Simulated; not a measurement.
Calculated with an electronic-structure code (gas phase, PBE0-D4/def2-TZVP geometries, no zero-point term in ΔE). CCSD(T)/CBS adds triple-zeta CCSD(T) − MP2 to the extrapolated MP2 energy (def2 sets, frozen cores). This one scheme is used for every species. DFT in def2-TZVPP. B3LYP here is the variant with VWN-RPA as its local correlation; programs differ in this. Each species was taken in one conformer, which may not be the lowest.

Consider the cleavage of the Al–Si bond: `F[SiH](F)[AlH2]` + `C[Si](O)(F)F` → `C[Si](F)(F)[O][AlH2]` + `F[SiH2]F`.

`F[SiH](F)[AlH2]`:

Cartesian coordinates in Å:
```
F -1.251 -1.118 -1.357
Si 0.045 -0.247 -1.003
F -0.065 1.105 -1.853
Al 0.028 0.301 1.416
H 1.203 -0.991 -1.567
H 1.236 -0.152 2.339
H -1.196 1.103 2.025
```

`C[Si](O)(F)F`:

```xyz
9

C     0.849   -0.462   -0.804
Si   -0.331   -0.001    0.518
O    -1.081    1.381    0.129
F    -1.401   -1.152    0.758
F     0.408    0.156    1.917
H     0.326   -0.602   -1.752
H     1.599    0.320   -0.938
H     1.362   -1.393   -0.553
H    -1.732    1.753    0.726
```

`C[Si](F)(F)[O][AlH2]`:

Z-matrix (Å, degrees):
```
C
Si 1 1.837
H 1 1.092 2 110.7
H 1 1.092 2 110.7 3 120.0
H 1 1.092 2 110.7 3 -120.1
F 2 1.589 1 109.9 3 -177.7
F 2 1.589 1 109.9 3 -62.3
O 2 1.599 1 113.4 3 60.0
Al 8 1.690 2 171.6 1 -178.3
H 9 1.577 8 117.6 2 89.2
H 9 1.577 8 117.5 2 -92.4
```

`F[SiH2]F`:

Cartesian coordinates in Å:
```
F -0.650 -0.335 1.372
Si -0.018 0.038 -0.034
F 1.239 -0.898 -0.270
H -1.014 -0.242 -1.084
H 0.443 1.438 0.017
```

Is it downhill or uphill in electronic energy at CCSD(T)/CBS, and by how much? (An estimate is asked.)

The calculation gave: Downhill: ΔE = -1.92 eV.

What do these levels give: B3LYP-D4, ωB97M-V, B2PLYP, PBE0, B3LYP, HF/def2-TZVPP, HF/def2-QZVPP, MP2/def2-QZVPP, SCS-MP2/def2-QZVPP, HF/CBS(def2), MP2/CBS(def2), CCSD/CBS(def2)? (Best estimate.)

The calculation gave: B3LYP-D4 -1.89, ωB97M-V -1.92, B2PLYP -1.95, PBE0 -1.70, B3LYP -1.88, HF/def2-TZVPP -2.09, HF/def2-QZVPP -2.12, MP2/def2-QZVPP -2.04, SCS-MP2/def2-QZVPP -2.05, HF/CBS(def2) -2.13, MP2/CBS(def2) -2.02, CCSD/CBS(def2) -1.94 eV.

Largest T1 diagnostic among the species: 0.012.

In def2-TZVPP, CCSD(T) changes the Hartree–Fock value by +0.16 eV (the triples alone add +0.02 eV) and MP2 changes it by +0.06 eV. From PBE to PBE0 (25 % exact exchange), in def2-TZVPP and without D4, ΔE moves by −0.09 eV.

Wall times of runs on species here (5 to 11 atoms): PBE0-D4/def2-TZVPP single point (4 runs), 0.6 to 7.5 s each; B97M-V/def2-TZVPP single point (3 runs), 1.9 to 15 s each; wB97M-V/def2-TZVPP single point (4 runs), 2 to 22 s each; MP2/def2-QZVPP single point (3 runs), 9.5 to 46 s each; PBE0-D4/def2-TZVP relaxation (4 runs), 2.6 s to 4.6 min each; CCSD(T)/def2-TZVPP single point (4 runs), 1.7 to 91 s each. They ran on 2 to 4 threads of various AMD EPYC, Arm Neoverse and Intel Xeon processors. The hosts were shared, and the program was a development build.
